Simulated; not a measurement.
The numbers below are computed, except where a source is named.
Species: Al II. Configuration: [Ne] 3s2. Code: a radial shooting solver on a logarithmic mesh with Libxc functionals. Model: Dirac Kohn-Sham, BLYP, spin-unpolarised, spherical densities, finite nucleus; Fermi nuclear charge, rms radius 3.061 fm.

Unscreened Slater integrals over Kohn-Sham orbitals (eV). Large and small components are both included.

\begin{tabular}{lr}
integral & value \\ \hline
F0(3s1/2,3s1/2) & 10.358 \\
F0(3s1/2,2p3/2) & 13.806 \\
G1(3s1/2,2p3/2) & 0.92512 \\
F0(3s1/2,2p1/2) & 13.810 \\
G1(3s1/2,2p1/2) & 0.92362 \\
F0(3s1/2,2s1/2) & 13.752 \\
G0(3s1/2,2s1/2) & 0.72958 \\
F0(2p3/2,2p3/2) & 41.596 \\
F2(2p3/2,2p3/2) & 18.924 \\
F0(2p3/2,2p1/2) & 41.675 \\
G2(2p3/2,2p1/2) & 18.938 \\
F0(2p3/2,2s1/2) & 40.267 \\
G1(2p3/2,2s1/2) & 24.094 \\
F0(2p1/2,2p1/2) & 41.754 \\
F0(2p1/2,2s1/2) & 40.335 \\
G1(2p1/2,2s1/2) & 24.102 \\
F0(2s1/2,2s1/2) & 39.461 \\
\end{tabular}

Timing: the calculation behind this needed 0.1 s on one thread (processor not recorded).
